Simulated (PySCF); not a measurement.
## [Ce(CO3)]+ at several levels of theory

Computed with PySCF 2.14.0 (density fitting, no spin-orbit coupling) at the geometry relaxed with PBE0:

```xyz
5
[Ce(CO3)]+ (singlet in the valence; each metal's 4f electrons, 1 of them, lie in its core potential, out of spins and levels)
Ce    0.0000    0.0000   -0.5322
O     1.0982    0.0000    1.2690
O    -1.0982    0.0000    1.2690
C     0.0000    0.0000    2.0985
O     0.0000    0.0000    3.2729
```

```
level                                                 basis    state  HOMO (eV)  gap (eV)  charge on Ce1 (e)  population of f-type functions on Ce1 (polarisation alone where 4f lies in the core)  dipole about the centre of mass (D)  largest force component (eV/Å)
 PBE0     Ce lcecp-1-SVP with ECP47, O def2-SVP, C def2-SVP  singlet     -12.30      4.61               1.56                                                                                  0.08                                11.42                            0.01
M06-L                                              the same  singlet     -10.97      3.26               1.62                                                                                  0.07                                11.38                            0.68
 PBE0  Ce lcecp-1-TZVP with ECP47, O def2-TZVP, C def2-TZVP  singlet     -12.25      4.66               1.75                                                                                  0.10                                11.62                            0.66
```

In the lcecp rows the 4f levels are missing from HOMO and gap, and the state counts the valence alone.

Charges are Mulliken's, which hang on the basis. The relaxation used the grid (50, 194), these runs (75, 302) or, all-electron (x2c bases, spin-free X2C Hamiltonian), (99, 590).

Task: What does TPSSh with Ce lcecp-1-SVP with ECP47, O def2-SVP, C def2-SVP give here?

Result: state singlet, HOMO (eV) -11.39, gap (eV) 3.48, charge on Ce1 (e) 1.54, population of f-type functions on Ce1 (polarisation alone where 4f lies in the core) 0.08, dipole about the centre of mass (D) 11.08, largest force component (eV/Å) 0.72. Time: 5.1 s on 2 threads of Arm Neoverse V1, with other jobs on the host, from an already converged density.

In the first row's basis the gap widens with exact exchange: 3.3 eV for M06-L (none); 3.5 to 4.6 eV for TPSSh, PBE0 (a fixed share).

An lcecp potential fixes the number of 4f electrons, so in runs with it no electron can move into or out of that shell.
